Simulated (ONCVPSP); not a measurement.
## Pa: one change to an ONCV potential, before and after

ONCVPSP 4.0.1 input, shortened (lines: element, Z, core and valence counts, functional; n l f; lmax; l rc ep ncon nbas qcut; lloc lpopt rc5 dvloc0; l nproj debl; icmod fcfact rcfact), PBE, scalar-relativistic:

```
  Pa 91.00   13    4        4      upf
    1    0    2.00
    2    0    2.00
    2    1    6.00
    3    0    2.00
    3    1    6.00
    3    2   10.00
    4    0    2.00
    4    1    6.00
    4    2   10.00
    4    3   14.00
    5    0    2.00
    5    1    6.00
    5    2   10.00
    5    3    2.00
    6    0    2.00
    6    1    6.00
    6    2    1.00
    3
    0    2.40    0.00    4    7    4.40
    1    2.30    0.00    4    8    6.30
    2    4.00    0.00    4    8    3.80
    3    1.95    0.00    4    9    8.50
    4    5    1.70    0.00
    0    2    1.00
    1    2    2.00
    2    2    0.60
    3    2    3.30
    3    2.25    1.50
```

In the s channel the program set the typed energies aside and used -2.151, 0.050 Ha.

Change: local potential polynomial inside 1.70 bohr (lpopt 5, dvloc0 8 Ha).

Cutoffs: the cutoffs (Ha) at which the residual kinetic energy of the hardest occupied pseudo-wave falls to 1 and 0.1 mHa per electron; they do not see the model core or the augmentation charge, which bear on the density cutoff. Errors are all-electron minus pseudo energies relative to the spin-unpolarised reference configuration.

Problem. Predict the effect on cutoff, ghosts and configuration errors.

Solution. The potential gets neither clearly harder nor softer (29 Ha and 32 Ha → 29 Ha and 32 Ha); the lowest positive-energy flag moves from s at 23.5 eV to p at 155.2 eV; of the 4 tests that both files solve, the error grows in 0 and shrinks in 1 by more than 15 % and 0.3 meV (median size 5.7 → 4.8 meV); the range in which the s phases agree widens (upper end 0.8 → 3.4); the range in which the d phases agree widens (upper end 2.0 → 4.2); neither file shows a bound ghost.

```csv
quantity,base,changed
"cutoff, loose",29 Ha,29 Ha
"cutoff, tight",32 Ha,32 Ha
bound ghosts,none,none
GHOST(+) flags under 300 eV,"s at 23.5 eV, p at 125.8 eV",p at 155.2 eV
"error for 5f2 6s2 6p6 6d1 7s2, meV [ΔE -18.41 eV]",+6.0,+4.9
"error for 5f2 6s2 6p6 6d1 7s1, meV [ΔE -11.82 eV]",+5.4,+4.8
"error for 5f2 6s2 6p6 6d0, meV [ΔE 17.89 eV]",-10,-10
"error for 5f2 6s2 6p6 6d1 7p1, meV [ΔE -7.95 eV]",+4.1,+4.2
s: phases at 2.44 bohr within 0.05 rad from the reference energy up to (Ha; the scan ends near 5),0.8,3.4
p: phases at 2.33 bohr within 0.05 rad from the reference energy up to (Ha; the scan ends near 5),4.3,to the end of the scan
d: phases at 4.06 bohr within 0.05 rad from the reference energy up to (Ha; the scan ends near 5),2.0,4.2
f: phases at 1.98 bohr within 0.05 rad from the reference energy up to (Ha; the scan ends near 5),to the end of the scan,to the end of the scan
"rms error of d²Exc/dni dnj with the model core, mHa",2.67,2.68
```

Cost: two timed runs behind this needed 10 s of wall time each, on one thread (processor not recorded).
